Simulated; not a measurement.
Reactions of `C[O][Sn][CH3]`.

Isolated molecules relaxed with PBE0-D4/def2-TZVP; ΔE leaves out vibrations. CCSD(T)/CBS adds triple-zeta CCSD(T) − MP2 to the extrapolated MP2 energy (def2 sets, frozen cores). This one scheme is used for every species. Functionals use def2-TZVPP. B3LYP here is the variant with VWN-RPA as its local correlation; programs differ in this. def2 core potentials past Kr. For Br, Sn, Ti outer-core shells are correlated without core-valence functions, which leaves a few kJ/mol of doubt a bond. Scalar relativity is left out up to krypton. One conformer a species, not always the lowest.

```csv
reaction,CCSD(T)/CBS(def2) (eV)
`C[O][Sn][CH3]` + NH₃ → `C[O][Sn][NH2]` + CH₄,-0.80
`C[O][Sn][CH3]` + HBr → `[CH3][Sn][Br]` + CH₃OH,-0.90
`C[O][Sn][CH3]` + `[OH][Ti]([OH])([F])[F]` → `C[O][Ti]([OH])([F])[F]` + `[CH3][Sn][OH]`,?
`C[O][Sn][CH3]` + H–F → `[CH3][Sn][F]` + CH₃OH,?
`C[O][Sn][CH3]` + H₂O → `C[O][Sn][OH]` + CH₄,-1.11
`C[O][Sn][CH3]` + HCl → `C[O][Sn][Cl]` + CH₄,-1.89
```

Fill in the missing values. (An estimate is asked.)

The calculation gave: `C[O][Sn][CH3]` + `[OH][Ti]([OH])([F])[F]` → `C[O][Ti]([OH])([F])[F]` + `[CH3][Sn][OH]`: -0.21 eV; `C[O][Sn][CH3]` + H–F → `[CH3][Sn][F]` + CH₃OH: -0.35 eV.

Largest T1 diagnostic: 0.023, for `[OH][Ti]([OH])([F])[F]`.

Wall-clock times of runs on species here: PBE0-D4/def2-TZVP vibrational analysis (15 runs), 0.8 s to 2.9 min each. They ran on 2 to 4 threads of AMD EPYC 7R13 or Intel Xeon Platinum 8259CL (where recorded), plus one NVIDIA H100 GPU for 2 of the runs. Some shared hosts and GPUs; development build.
